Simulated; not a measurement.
Values are calculated unless marked as measured or tabulated.
Ts10+, 107 electrons, occupied as [Rn] 5f14 6d7 (not the ground configuration).

Code: a radial shooting solver on a logarithmic mesh with Libxc functionals. Model: scalar-relativistic Kohn-Sham, LDA (Slater exchange, Perdew-Wang correlation), spin-polarised, spherical densities, finite nucleus; open shells are filled with parallel spins first (spin-orbit coupling, left out, can overturn this in heavy ions); Fermi nuclear charge, rms radius 6.13 fm (estimated from 0.836 A^(1/3) + 0.57 fm).

Energy parts (hartree):
| part | energy |
|---|---|
| total | -52837.5184 |
| kinetic | 72991.3530 |
| electron-nucleus | -143007.0793 |
| Hartree | 17891.5369 |
| exchange-correlation | -713.3291 |

Orbitals (lengths in bohr, moments of r in powers of bohr; <r^-3> diverges for s and p1/2; r(90%) holds 90 % of the orbital's charge):
orbital  occ.  eigenvalue (hartree)  <r^-3>  r(90%)       <r>      <r^4>
1s up       1             -7984.193       -  0.0173  0.008973  4.642e-08
1s down     1             -7984.193       -  0.0173  0.008973  4.642e-08
2s up       1             -1667.804       -  0.0601   0.03776  5.459e-06
2s down     1             -1667.796       -  0.0601   0.03776  5.459e-06
2p up       3             -1211.239  144400  0.0647   0.03921  7.369e-06
2p down     3             -1211.231  144400  0.0647   0.03921  7.369e-06
3s up       1             -456.1027       -   0.147   0.09928  0.0001971
3s down     1             -456.0980       -   0.147   0.09928  0.0001971
3p up       3             -335.0991   38760   0.166    0.1105  0.0003177
3p down     3             -335.0945   38760   0.166    0.1105  0.0003177
3d up       5             -268.4442    3164   0.159    0.1026  0.0002612
3d down     5             -268.4377    3164   0.159    0.1026  0.0002612
4s up       1             -137.3345       -   0.303    0.2116   0.003654
4s down     1             -137.3271       -   0.303    0.2116   0.003654
4p up       3             -98.25960   11480   0.348    0.2417   0.006344
4p down     3             -98.25261   11480   0.348    0.2417   0.006344
4d up       5             -72.97350   888.7   0.367    0.2500   0.007750
4d down     5             -72.96555   888.7   0.367    0.2500   0.007748
4f up       7             -50.38588   208.6   0.358    0.2361   0.006833
4f down     7             -50.37832   208.6   0.358    0.2361   0.006831
5s up       1             -41.38944       -   0.581    0.4138    0.05070
5s down     1             -41.37499       -   0.581    0.4138    0.05069
5p up       3             -28.17178    3418   0.685    0.4849    0.09727
5p down     3             -28.15772    3417   0.685    0.4849    0.09721
5d up       5             -18.77370   237.7   0.780    0.5432     0.1610
5d down     5             -18.75813   237.8   0.779    0.5430     0.1605
5f up       7             -10.29669   43.61   0.924    0.6217     0.3127
5f down     7             -10.27399   43.75   0.921    0.6204     0.3092
6s up       1             -12.68486       -    1.14    0.8158     0.7493
6s down     1             -12.63852       -    1.14    0.8138     0.7423
6p up       3              -8.80227   819.2    1.40    0.9995      1.702
6p down     3              -8.72821   827.4    1.40    0.9971      1.690
6d up       5              -5.95151   46.91    1.73     1.224      3.919
6d down     2              -5.86523   47.07    1.74     1.225      3.947

The highest occupied level is 6d down at -159.60 eV. Summed over all electrons, <r^2> = 33.69 bohr^2, which gives a Langevin (diamagnetic) susceptibility term of -26.7 x 10^-6 cm^3/mol. The density falls to 0.001 e/bohr^3 at r = 2.60 bohr.

Run time: the calculation behind this took 0.29 s on one thread (processor not recorded).
